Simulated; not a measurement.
The numbers below are computed, except where a source is named.
All-electron atom: Bi in [Hg] 6p3.

Code: a radial shooting solver on a logarithmic mesh with Libxc functionals. Model: scalar-relativistic Kohn-Sham, exchange-only r2SCAN, spin-polarised, spherical densities, finite nucleus; open shells are filled with parallel spins first (spin-orbit coupling, left out, can overturn this in heavy ions); meta-GGA in the generalised Kohn-Sham scheme; Fermi nuclear charge, rms radius 5.5211 fm.

Energy parts (hartree):
total: -21521.7674
kinetic: 24399.7102
electron-nucleus: -53792.5973
Hartree: 8261.1518
exchange: -390.0320

Orbitals (lengths in bohr, moments of r in powers of bohr; <r^-3> diverges for s and p1/2; r(90%) holds 90 % of the orbital's charge):
orbital	occ.	eigenvalue (hartree)	<r^-3>	r(90%)	<r>	<r^2>
1s up	1	-3334.198	-	0.0290	0.01580	0.0003464
1s down	1	-3334.196	-	0.0290	0.01580	0.0003464
2s up	1	-600.2144	-	0.103	0.06648	0.005244
2s down	1	-600.2146	-	0.103	0.06648	0.005244
2p up	3	-513.4751	31040	0.0989	0.06055	0.004487
2p down	3	-513.4744	31040	0.0989	0.06055	0.004487
3s up	1	-145.3171	-	0.252	0.1714	0.03364
3s down	1	-145.3166	-	0.252	0.1714	0.03364
3p up	3	-120.4245	7255	0.260	0.1736	0.03498
3p down	3	-120.4237	7254	0.260	0.1736	0.03498
3d up	5	-95.32990	870.9	0.244	0.1575	0.02904
3d down	5	-95.32926	870.9	0.244	0.1575	0.02904
4s up	1	-33.61116	-	0.539	0.3770	0.1603
4s down	1	-33.60969	-	0.539	0.3770	0.1603
4p up	3	-25.41477	1792	0.582	0.4021	0.1837
4p down	3	-25.41324	1792	0.582	0.4021	0.1836
4d up	5	-15.98184	191.3	0.628	0.4223	0.2057
4d down	5	-15.98007	191.4	0.627	0.4223	0.2057
4f up	7	-5.61467	39.27	0.698	0.4412	0.2324
4f down	7	-5.61257	39.28	0.697	0.4412	0.2323
5s up	1	-5.87213	-	1.19	0.8349	0.7806
5s down	1	-5.86747	-	1.19	0.8354	0.7815
5p up	3	-3.57645	337.7	1.37	0.9506	1.018
5p down	3	-3.57397	337.2	1.37	0.9505	1.018
5d up	5	-0.98343	24.06	1.88	1.242	1.797
5d down	5	-0.97203	24.52	1.84	1.224	1.731
6s up	1	-0.54788	-	3.31	2.248	5.739
6s down	1	-0.44563	-	3.14	2.147	5.232
6p up	3	-0.18509	25.10	4.57	3.038	10.62
6p down	0	-0.04540	29.59	4.42	2.931	9.982

The highest occupied level is 6p up at -5.037 eV. For comparison, the ionisation energy in NIST's Atomic Spectra Database is 7.286 eV (measured). In exact Kohn-Sham theory the highest level is minus the ionisation energy, but local and semilocal functionals leave it too shallow, through self-interaction and a potential that decays too fast; potentials with the right tail come closer. The density falls to 0.001 e/bohr^3 at r = 4.78 bohr. Summed over all electrons, <r^2> = 75.48 bohr^2, which gives a Langevin (diamagnetic) susceptibility term of -59.8 x 10^-6 cm^3/mol. The electron density at the nucleus is 3.212e+06 e/bohr^3 (large components only).

The calculation behind this took 0.25 s on one thread (processor not recorded).
